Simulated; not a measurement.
Reaction (ligand exchange at the Al–O bond): `C[O][Al]([CH3])[F]` + H₂S → `[CH3][Al]([F])[SH]` + CH₃OH

Calculated with an electronic-structure code (gas phase, PBE0-D4/def2-TZVP geometries, no zero-point term in ΔE). CCSD(T)/CBS is the MP2 limit (def2-TZVPP, def2-QZVPP) plus CCSD(T) − MP2 in def2-TZVPP, frozen cores. This one scheme is used for every species. Functionals use def2-TZVPP. B3LYP here is the variant with VWN-RPA as its local correlation; programs differ in this. Each species was taken in one conformer, which may not be the lowest.

Question: Is it downhill or uphill in electronic energy at CCSD(T)/CBS, and by how much? (Estimate.)

Answer: The calculation gave: Uphill: ΔE = +21.8 kJ/mol.

Question: What do these levels give: PBE0-D4, ωB97M-V, B3LYP, LC-ωPBE, CCSD(T)/def2-SVP, CCSD/CBS(def2)? (An estimate is asked.)

Answer: the program gave: PBE0-D4 15.2, ωB97M-V 24.1, B3LYP 28.0, LC-ωPBE 21.9, CCSD(T)/def2-SVP 32.7, CCSD/CBS(def2) 23.5 kJ/mol.

Largest T1 diagnostic among the species: 0.012.

In def2-TZVPP, CCSD(T) changes the Hartree–Fock value by −3.4 kJ/mol (the triples alone add −1.7 kJ/mol) and MP2 changes it by −4.2 kJ/mol. Leaving LDA and LC-ωPBE aside and taking each functional with its dispersion term where it has one, the values, not all of them listed here, spread over 17.5 kJ/mol, from HSE06-D4 to CAM-B3LYP-D4. LDA lies +5.0 kJ/mol from PBE without D4. At CCSD(T), def2-SVP lies +10.9 kJ/mol from the extrapolated value and def2-TZVPP +3.6 kJ/mol.

Wall times of runs on species here (3 to 11 atoms): CCSD(T)/def2-SVP single point (4 runs), 0.15 to 3.4 s each; B3LYP-D4/def2-TZVPP single point (4 runs), 0.25 to 3.7 s each; MP2/def2-QZVPP single point (2 runs), 14 s each; PBE0-D4/def2-TZVP vibrational analysis (4 runs), 2.9 s to 1.7 min each. They ran on 2 to 4 threads of Arm Neoverse V2 (where recorded). Some hosts were shared, so the times are rough. The program was a development build.
